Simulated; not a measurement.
Reaction (redistribution): `N[SiH2]CS` + `O=C[SiH]([SiH3])Cl` → `O=C[SiH2]CS` + `N[SiH]([SiH3])Cl`

Isolated molecules relaxed with PBE0-D4/def2-TZVP; ΔE leaves out vibrations. CCSD(T)/CBS adds triple-zeta CCSD(T) − MP2 to the extrapolated MP2 energy (def2 sets, frozen cores). Functionals use def2-TZVPP. Each species was taken in one conformer, which may not be the lowest.

```json
{"level": "PBE-D4", "ΔE (kcal/mol)": "-2.3"}
{"level": "r2SCAN-D4", "ΔE (kcal/mol)": "-2.3"}
```

Question: What does CCSD(T)/CBS give? (Best estimate.)

Answer: The calculation gave: -2.5 kcal/mol. The listed levels differ from it by 0.2, 0.2 kcal/mol.

Largest T1 diagnostic among the species: 0.014.

CCSD(T)/CBS has its own doubt, a few kJ/mol and more with outer-core shells, so smaller differences from it don't rank the levels.

Wall times of runs on species here: CCSD(T)/def2-TZVPP single point (4 runs), 25 s to 2.8 min each. They ran on 2 to 4 threads of AMD EPYC 9R45 or Arm Neoverse V2 (where recorded). Some shared hosts; development build.
